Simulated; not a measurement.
Relaxation of AlFGeH6O2 (11 atoms, charge 0, multiplicity 1), to a largest force component of 0.03 eV/Å in at most 50 steps.

The calculation used RKS B3LYP/def2-SVP.

```xyz
11
Properties=species:S:1:pos:R:3
Ge -0.162 0.439 -0.043
O -0.299 0.233 1.719
H -1.010 -0.362 1.992
F 1.545 0.586 -0.327
H -0.741 1.817 -0.414
H -0.756 -0.730 -0.836
O 1.046 -2.142 0.826
Al 0.558 -3.780 0.979
H 0.877 -4.714 -0.250
H -0.258 -4.238 2.270
H 1.079 -1.481 1.551
```

Task: Where does it end, and by what steps?

Result: The run ended unconverged. The force dipped under the threshold on the way, but the program's further checks kept it going. After 49 steps the energy has fallen by 0.741 eV; H11 moved furthest, 2.53 Å. Joined: F4–Al8 (4.66 → 1.92 Å).

```
step  energy less start (eV)  largest force component (eV/Å)  accepted
   0                  0.0000                           0.675       yes
   2                 -0.0448                           0.603       yes
   4                 -0.0712                           0.381       yes
   6                 -0.0903                           0.338       yes
   8                 -0.0909                           0.271        no
  10                 -0.1057                           0.072       yes
  12                 -0.1097                           0.230       yes
  14                 -0.1352                           0.352       yes
  16                 -0.1460                           0.156       yes
  18                 -0.1666                           0.823       yes
  20                 -0.2127                           0.161       yes
  22                 -0.2277                           0.181       yes
  24                 -0.2513                           0.144       yes
  26                 -0.2537                           0.104       yes
  28                 -0.2544                           0.051       yes
  30                 -0.2558                           0.073       yes
  32                 -0.2569                           0.055       yes
  34                 -0.2586                           0.119       yes
  36                 -0.2604                           0.123       yes
  38                 -0.2632                           0.223       yes
  40                 -0.2675                           0.342       yes
  42                 -0.2833                           0.347       yes
  44                 -0.3214                           0.406       yes
  46                 -0.4429                           0.389       yes
  48                 -0.6717                           0.579       yes
  49                 -0.7410                           1.256       yes
```

```xyz
11
Properties=species:S:1:pos:R:3
Ge 0.057 0.024 0.040
O -1.083 -0.022 1.403
H -0.787 0.463 2.179
F 1.408 -1.156 0.377
H 0.806 1.375 0.034
H -0.631 -0.407 -1.245
O -0.725 -2.674 0.536
Al 0.966 -2.954 0.868
H 1.693 -3.793 -0.268
H 1.469 -2.955 2.383
H -1.294 -2.272 1.157
```

Time of the run: 39 s on 4 threads of AMD EPYC 9R45 96-Core Processor (Zen 5) (shared host), peak memory 0.33 GiB.
